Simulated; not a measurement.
Reaction (hydrogenolysis of the Si–N bond): `[CH3][SnH2][SiH2]N` + H₂ → `[CH3][SnH2][SiH3]` + NH₃

Isolated molecules relaxed with PBE0-D4/def2-TZVP; ΔE leaves out vibrations. CBS: MP2 limit from def2 TZ/QZ plus the TZ coupled-cluster correction, frozen cores. This one scheme is used for every species. Functionals use def2-TZVPP. B3LYP here is the variant with VWN-RPA as its local correlation; programs differ in this. Elements past krypton have def2 core potentials. For Sn outer-core shells are correlated without core-valence functions, which leaves a few kJ/mol of doubt a bond. One conformer a species, not always the lowest.

| level | ΔE (kJ/mol) | difference from CCSD(T)/CBS |
| --- | --- | --- |
| r2SCAN-D4 | 15.1 | 2.4 |
| PBE0-D4 | 8.9 | -3.8 |
| B3LYP-D4 | 13.6 | 0.9 |
| B2PLYP | 10.1 | -2.6 |
| PBE | 6.6 | -6.1 |
| r2SCAN | 13.7 | 1.0 |
| PBE0 | 4.7 | -8.0 |
| B3LYP | 6.1 | -6.6 |
| HF/def2-TZVPP | -1.6 | -14.3 |
| MP2/def2-TZVPP | 16.6 | 3.9 |
| CCSD/def2-TZVPP | 6.0 | -6.7 |
| CCSD(T)/def2-TZVPP | 8.9 | -3.8 |
| MP2/def2-QZVPP | 19.0 | 6.3 |
| HF/CBS(def2) | -0.7 | -13.4 |
| MP2/CBS(def2) | 20.4 | 7.7 |
| CCSD/CBS(def2) | 9.8 | -2.9 |
| CCSD(T)/CBS | 12.7 | 0 |

Largest T1 diagnostic among the species: 0.012.

In def2-TZVPP, CCSD(T) changes the Hartree–Fock value by +10.5 kJ/mol (the triples alone add +2.9 kJ/mol) and MP2 changes it by +18.1 kJ/mol. The D4 term adds +7.4 kJ/mol with B3LYP and +4.1 kJ/mol with PBE0; it sums over pairs of atoms, weighted by their polarisabilities, and B3LYP, whose exchange is more repulsive, gets the larger term.

CCSD(T)/CBS has its own doubt, a few kJ/mol and more with outer-core shells, so smaller differences from it don't rank the levels.

Wall-clock times of runs on species here (2 to 13 atoms): PBE0-D4/def2-TZVPP single point (4 runs), 0.05 to 4.4 s each; r2SCAN-D4/def2-TZVPP single point (4 runs), 0.2 to 7 s each; PBE0-D4/def2-TZVP relaxation (4 runs), 0.15 to 65 s each; CCSD(T)/def2-TZVPP single point (4 runs), 0.1 s to 6.3 min each. They ran on 2 to 4 threads of AMD EPYC 7R13 or Arm Neoverse V1 (where recorded). Some hosts were shared with other jobs. The program was a development build.
